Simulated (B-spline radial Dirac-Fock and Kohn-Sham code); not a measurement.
Level of theory: multi-electron Dirac-Fock with separately optimised hole states, Breit and Lamb-shift corrections added in first order; an atomic code on a B-spline grid. Free neutral atoms.

Task: Order these X-ray lines by photon energy, lowest first.
A. U Mβ
B. I Lβ3
C. Pm Lη
D. Bk Mα2
E. Pr Lℓ
F. Pr Lη

Result: A (3338.9 eV), D (3616.8 eV), B (4317.2 eV), E (4455.4 eV), F (4931.8 eV), C (5360.6 eV).

Values without a named source are computed, but for edge energies of neutral atoms, which are taken from tables.
